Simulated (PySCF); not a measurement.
**Orbital energies, ionisation energy and electron affinity**

Species: C4H7B.
Atom-mapped SMILES: `[BH2:1][C@H:2]1[C@H:3]2[CH2:4][C@@H:5]12` (hydrogens: H6, H7 on B1; H8 on C2; H9 on C3; H10, H11 on C4; H12 on C5)

Geometry (PBE0-D3(BJ)/def2-SVP, Å), atoms numbered from 1 in this order:
```
atom  x, y, z in Å
B1     1.0740    1.2618    0.1895
C2     0.5864   -0.1419    0.6083
C3    -0.8748   -0.5667    0.5239
C4    -1.1117   -0.4247   -0.9415
C5     0.0706   -1.1586   -0.4052
H6     1.9983    1.7836    0.7719
H7     0.5574    1.8677   -0.7198
H8     1.1054   -0.6276    1.4461
H9    -1.4813   -1.0081    1.3133
H10   -1.9115   -1.0466   -1.3588
H11   -0.9876    0.5473   -1.4344
H12    0.4042   -2.1866   -0.5382
```

Level: PBE0/def2-SVPD (PySCF). Frontier orbitals with their largest atomic shares (Löwdin; up to four atoms above 4 %):

```csv
orbital,ε (eV),main atoms
HOMO−3,-9.29,"C3 23 %, C5 23 %, C4 19 %, C2 13 %"
HOMO−2,-9.13,"C2 28 %, C4 21 %, C5 20 %, C3 19 %"
HOMO−1,-9.01,"B1 38 %, H7 21 %, H6 18 %, C2 10 %"
HOMO,-7.13,?
LUMO,-1.24,"B1 53 %, C2 12 %, H6 10 %, H7 10 %"
LUMO+1,0.93,"B1 22 %, C5 12 %, C3 12 %, H12 10 %"
LUMO+2,1.20,"B1 36 %, H11 10 %, H7 9 %, H9 8 %"
```

Q: What vertical ionisation energy does ΔSCF give, and how far is −ε(HOMO) from it?

A: ΔSCF: 9.23 eV (890 kJ/mol; threshold wavelength 134 nm); ⟨S²⟩ of the doublet left behind is 0.758, against 0.75 for a pure doublet. −ε(HOMO) is 7.13 eV, 2.10 eV below it. In exact Kohn–Sham theory the two would be equal; PBE0 (global hybrid, 25 % exact exchange) falls short of its own ΔSCF value by 23 %.

Q: On which atoms does the HOMO lie?

A: C5 (sp3 carbon at a ring junction) 27 %, C3 (sp3 carbon at a ring junction) 27 %, C2 (sp3 carbon bound to boron) 12 %, C4 (three-membered-ring carbon) 10 %, so no atom holds as much as 40 %. The HOMO−1 lies 1.88 eV lower.

Q: And the vertical electron affinity, the fundamental gap, Mulliken's electronegativity and the hardness (with the factor ½)?

A: EA = -0.52 eV by ΔSCF (−ε(LUMO) = 1.24 eV); a negative value means that the added electron isn't bound at this geometry and level, and the number then depends on the basis. IE − EA = 9.75 eV against an orbital gap of 5.89 eV; (IE + EA)/2 = 4.36 eV; (IE − EA)/2 = 4.88 eV. Parr's electrophilicity index (IE + EA)²/[8(IE − EA)] is 0.97 eV.

Q: What total energies stand behind the ΔSCF value?

A: E(N) = -181.03108 Eh and E(N − 1) = -180.69201 Eh at the same geometry, 0.33907 Eh apart. With one more electron, E(N + 1) = -181.01214 Eh.

Q: Shift the occupied levels rigidly so that −ε(HOMO) equals the ΔSCF value. What binding energies result?

A: The shift is +2.10 eV: HOMO 9.23, HOMO−1 11.11, HOMO−2 11.23, HOMO−3 11.39 eV. A rigid shift is only a rough guide to the deeper ionisations.

Q: The lowest singlet excitation (vertical TDDFT, same level) lies at 4.43 eV. How far is it below IE − EA?

A: IE − EA = 9.75 eV, so by 5.32 eV.

Q: What kinetic energy would electrons from this vertical process carry with 118.2 nm light (10.49 eV)?

A: 10.49 − 9.23 = 1.26 eV.

The structure is a single PBE0-D3(BJ)/def2-SVP conformer in the gas phase; no vibrational or solvent corrections.

Cost: the TDDFT PBE0/def2-SVPD run behind this (12 atoms in its input) took 48 s on one thread (processor not recorded).
